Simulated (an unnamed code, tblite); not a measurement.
Removing an electron: AlCl2Me (CH3AlCl2). Charge 0, multiplicity 1. Geometry: PBE0-D4/def2-SVP. The unnamed code, gas phase; energy differences of separate SCF runs; the oxidised species was run as a doublet alone.

Cartesian coordinates in Å:
```
Al 0.0820 0.9426 -0.1279
Cl -0.8462 2.3145 1.1617
Cl 1.2327 1.7644 -1.6792
C -0.0974 -0.9646 0.1152
H 0.6473 -1.3182 0.8478
H 0.0739 -1.5116 -0.8242
H -1.0923 -1.2271 0.5067
```

The xTB rows come from tblite. Correlated methods freeze 16 core orbitals. In CCSD on the charge 1 doublet the largest single amplitude is 0.20, so its Hartree–Fock determinant may place the open shell otherwise than the density functionals do. HOMO above LUMO, or a gap near zero within one spin, warns that the state may not be the lowest or that an electron is smeared out.

```
              level  −HOMO (eV)  vertical IE (eV)  −LUMO (eV)  HOMO–LUMO gap (eV)                                     remarks
           GFN1-xTB       12.30             14.95        7.15                5.15                                           –
           GFN2-xTB       11.24             14.16        6.79                4.45                                           –
r2SCAN-D4/def2-TZVP        7.87             10.68        1.35                6.53  gap within one spin near zero (+1 doublet)
     MP2/def2-TZVPP           –             11.43           –                   –                                           –
```

(1) Estimate the rows for HF/def2-TZVPP, PBE0-D4/def2-TZVP, CCSD/def2-TZVPP, CCSD(T)/def2-TZVPP.

Answers

(1) 
```csv
level,−HOMO (eV),vertical IE (eV),−LUMO (eV),HOMO–LUMO gap (eV)
HF/def2-TZVPP,–,10.47,–,–
PBE0-D4/def2-TZVP,8.88,10.91,0.91,7.98
CCSD/def2-TZVPP,–,11.27,–,–
CCSD(T)/def2-TZVPP,–,11.25,–,–
```

Relaxing the oxidised species (PBE0-D4/def2-SVP) changes its energy by -0.73 eV at PBE0-D4/def2-TZVP, so the adiabatic ionisation energy to this nearest minimum is 10.18 eV.  Run but left out: PBE-D4/def2-TZVP (charge +1 doublet: an occupied level 0.03 eV above an empty one).  Raw xTB energy differences between charge states are shifted by several eV; the methods need an empirical correction for them.

Wall-clock times with 7 atoms in the input: PBE0-D4/def2-TZVP single point in the unnamed code (3 runs), 1.7 to 2.9 s each on 4 threads; r2SCAN-D4/def2-TZVP single point in the unnamed code (2 runs), 1.9 to 4.3 s each on 4 threads; CCSD(T)/def2-TZVPP single point in the unnamed code (2 runs), 24 s to 5.9 min each on 4 threads. They ran on Arm Neoverse V2. Each time covers all that its run computed. The hosts were shared, so the times are rough. The unnamed code was a development build.
